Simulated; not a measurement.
Reactions of `OC(O)C[SiH3]`.

Gas-phase electronic energies from the program, PBE0-D4/def2-TZVP geometries. CCSD(T)/CBS adds triple-zeta CCSD(T) − MP2 to the extrapolated MP2 energy (def2 sets, frozen cores). This one scheme is used for every species, atoms too. DFT in def2-TZVPP. No spin–orbit coupling; open shells (•) take unrestricted orbitals. Spin–orbit coupling would lower the free atoms: a little for C, O, Si. Elements past krypton have def2 core potentials. Bonds to Cd are less sure, by a few kJ/mol each and by 10 to 20 or more in all where they break to atoms, as the def2 sets lack core-valence functions. One conformer a species, not always the lowest.

```
                                                               reaction  PBE-D4 (eV)  ωB97M-V (eV)  MP2/CBS(def2) (eV)  HF/CBS(def2) (eV)
                                  `OC(O)C[SiH3]` + H₂ → `CC(O)O` + SiH₄        -0.25         -0.28               -0.22              -0.62
                              `OC(O)C[SiH3]` → 2 C• + 8 H• + 2 O• + Si•        49.66         49.08               49.67              35.23
     `OC(O)C[SiH3]` + `[NH2][Cd][OH]` → `[NH2][Cd][O][SiH3]` + `CC(O)O`        -1.02         -1.19               -1.21              -1.58
                                          `OC(O)C[SiH3]` → `CO[SiH2]OC`        -1.57         -1.75               -1.83              -2.18
                      `OC(O)C[SiH3]` + `CNCS` → `CNCS[SiH3]` + `CC(O)O`        -0.83         -0.73               -0.82              -0.78
                                   `OC(O)C[SiH3]` → `CC(O)O` + `[SiH2]`         2.41          2.34                2.57               2.09
`OC(O)C[SiH3]` + `O[SiH2]O[SiH2]F` → `O[SiH2]O[SiH2][SiH3]` + `OC(O)CF`         2.19          2.48                2.71               2.53
                                          `OC(O)C[SiH3]` → `OCC[SiH2]O`        -1.25         -1.36               -1.49              -1.46
                                         `OC(O)C[SiH3]` → `CO[SiH](C)O`        -2.65         -2.85               -3.00              -3.10
                    `OC(O)C[SiH3]` + `OBOCF` → `FCOBO[SiH3]` + `CC(O)O`        -0.80         -0.93               -0.98              -1.26
```

**Question.** Give the CCSD(T)/CBS values in the same order. (Estimate.)

**Answer.** Computed: -0.28, 49.04, -1.20, -1.79, -0.77, 2.37, 2.53, -1.41, -2.89, -0.97 eV.

Largest T1 diagnostic: 0.016, for `[NH2][Cd][OH]`.

Wall-clock times of runs on species here (2 to 14 atoms): PBE-D4/def2-TZVPP single point (17 runs), 0.1 to 15 s each on 2 to 4 threads, plus one NVIDIA H100 GPU for one of the runs; B97M-V/def2-TZVPP single point (12 runs), 0.15 to 12 s each on 2 to 4 threads; PBE0-D4/def2-TZVP relaxation (17 runs), 0.15 to 79 s each on 2 to 4 threads, plus one NVIDIA H100 GPU for one of the runs; CCSD(T)/def2-TZVPP single point (17 runs), 0.1 s to 7.1 min each on 2 to 4 threads, plus one NVIDIA H100 GPU for 2 of the runs. They ran on various AMD EPYC, Arm Neoverse and Intel Xeon processors (where recorded). Some hosts and some GPUs were shared, and the program was a development build.
